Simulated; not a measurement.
One change: `C#[C][Hf]([OH])([Cl])[N](C)C` becomes `C[N](C)[Hf]([NH2])([OH])[Cl]`.

PBE0-D4/def2-TZVP geometries, multiplicity 1. Each molecule was computed in one conformer, which needn't be the lowest.

Elements past krypton have def2 core potentials.

| property | `C#[C][Hf]([OH])([Cl])[N](C)C` |
| --- | --- |
| size of the dipole moment (B3LYP/def2-TZVPP) / D | 2.62 |
| LUMO energy (PBE/def2-TZVPP) / eV | -1.92 |
| HOMO–LUMO gap (ωB97M-V/def2-TZVPP) / eV | 9.91 |
| LUMO energy (B3LYP/def2-TZVPP) / eV | -1.30 |
| ideal-gas entropy at 298 K and 1 bar (rigid rotor, harmonic PBE0-D4/def2-TZVP) / J/(mol·K) | 490 |
| zero-point energy (PBE0-D4/def2-TZVP) / kJ/mol | 297.1 |

Task: Give the same properties after the change, and the shifts. (An estimate is asked.)

Result: The calculation gave: 
| property | `C[N](C)[Hf]([NH2])([OH])[Cl]` | shift |
| --- | --- | --- |
| size of the dipole moment (B3LYP/def2-TZVPP) / D | 3.15 | 0.53 |
| LUMO energy (PBE/def2-TZVPP) / eV | -0.83 | 1.09 |
| HOMO–LUMO gap (ωB97M-V/def2-TZVPP) / eV | 9.84 | -0.07 |
| LUMO energy (B3LYP/def2-TZVPP) / eV | -0.33 | 0.97 |
| ideal-gas entropy at 298 K and 1 bar (rigid rotor, harmonic PBE0-D4/def2-TZVP) / J/(mol·K) | 467 | -23 |
| zero-point energy (PBE0-D4/def2-TZVP) / kJ/mol | 314.1 | 17.0 |

With PBE0 the HOMO rises by 0.33 eV and the LUMO rises by 1.05 eV, so the gap widens by about 0.72 eV. PBE moves the HOMO by 0.37 eV and ωB97M-V by 0.31 eV. Dipoles are sizes alone; their direction can turn. Modes under 60 cm⁻¹, often nearly free rotors, make the harmonic entropy too high.

B3LYP here is the variant with VWN-RPA as its local correlation; programs differ in this.

Positive LUMOs are unbound, so they and the gaps depend on the basis.

Wall times of runs on species here (16 atoms): PBE0-D4/def2-TZVPP single point (2 runs), 3.6 to 3.9 s each; B97M-V/def2-TZVPP single point (2 runs), 4.7 to 7.5 s each; wB97M-V/def2-TZVPP single point (2 runs), 6 to 9.1 s each; PBE0-D4/def2-TZVP relaxation (2 runs), 53 to 66 s each; PBE0-D4/def2-TZVP vibrational analysis (2 runs), 2.9 to 3.7 min each. They ran on one NVIDIA H100 GPU, with 2 threads of AMD EPYC 7R13. The hosts and some GPUs were shared, so the times are rough. The program was a development build.
